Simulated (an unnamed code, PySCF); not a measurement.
System: CH9N3Si, charge 0, multiplicity 1. SMILES: N[Si](C)(N)N
Geometry from a B3LYP-D3(BJ)/def2-TZVP (unnamed code) optimisation:
```
Si
N 1 1.7176
H 2 1.0066 1 120.67
H 2 1.0066 3 112.24 1 152.03
N 1 1.7259 2 103.38 3 -168.78
H 5 1.0076 1 120.49 2 -160.88
H 5 1.0082 6 111.05 1 148.96
N 1 1.7259 2 103.38 3 -41.54
H 8 1.0076 1 120.49 2 160.88
H 8 1.0082 9 111.05 1 -148.96
C 1 1.8724 2 119.13 3 74.84
H 11 1.0915 1 110.83 2 -60.03
H 11 1.0915 12 108.13 1 -121.66
H 11 1.0940 12 107.59 13 -115.93
```
Charge 0, spin multiplicity 1.

PBE beside other levels, property by property. Valence correlation only, unless marked. UHF or UKS for open shells. No spin-orbit coupling. Non-relativistic. Basis-set limits of correlation are two-point, X^-3; Hartree-Fock from the larger set. [CCSD(T)-MP2]/basis is that difference in the basis named. Rows marked 298 K are enthalpies with B3LYP-D3(BJ) harmonic zero-point and thermal terms. Atomisation energies are electronic, to ground-state atoms; the column to compare with has the core term from cc-pwCVTZ added, other frozen-core levels have none. Frequencies are from the unnamed code or PySCF. The coupled-cluster column (unnamed code) is a level with limits of its own: RI-MP2/CBS(cc-pV(T+d)Z,cc-pV(Q+d)Z)+[CCSD(T)-MP2]/cc-pV(T+d)Z.

| property | PBE/def2-TZVPD (unnamed code) | r2SCAN-D4/def2-TZVPD (unnamed code + dftd4) | CAM-B3LYP/def2-TZVPD (unnamed code) | CCSD(T)/cc-pV(D+d)Z (unnamed code) | coupled cluster |
|---|---|---|---|---|---|
| proton affinity at N, enthalpy at 298 K, to C[Si](N)(N)[NH3+] (kcal/mol) | 224.6 | 225.3 | 223.1 | 233.9 | 224.0 |
| C-Si bond dissociation enthalpy, 298 K, to N[Si](N)N + [CH3] (CH3) (kcal/mol) | 86.7 | 86.2 | 89.3 | 90.8 | 95.8 |
| atomisation energy (kcal/mol) | 1231.8 | 1213.5 | 1225.6 | 1094.8 | 1228.0 |
| C-H bond dissociation enthalpy, 298 K, to [CH2][Si](N)(N)N + H atom (kcal/mol) | 97.2 | 95.8 | 99.1 | 95.9 | 101.3 |
| H-N bond dissociation enthalpy, 298 K, to C[Si]([NH])(N)N + H atom (kcal/mol) | 106.2 | 105.5 | 108.7 | 103.6 | 112.5 |
| N-Si bond dissociation enthalpy, 298 K, to C[Si](N)N + [NH2] (NH2) (kcal/mol) | 104.0 | 104.6 | 107.7 | 103.3 | 113.9 |

As the rows show:
- proton affinity at N, enthalpy at 298 K, to C[Si](N)(N)[NH3+]: PBE lies 0.6 kcal/mol above coupled cluster.
- C-Si bond dissociation enthalpy, 298 K, to N[Si](N)N + [CH3] (CH3): PBE lies 9.1 kcal/mol below coupled cluster.
- atomisation energy: PBE lies 3.8 kcal/mol above coupled cluster.
- C-H bond dissociation enthalpy, 298 K, to [CH2][Si](N)(N)N + H atom: PBE lies 4.1 kcal/mol below coupled cluster.
- H-N bond dissociation enthalpy, 298 K, to C[Si]([NH])(N)N + H atom: PBE lies 6.3 kcal/mol below coupled cluster.
- N-Si bond dissociation enthalpy, 298 K, to C[Si](N)N + [NH2] (NH2): PBE lies 9.9 kcal/mol below coupled cluster.
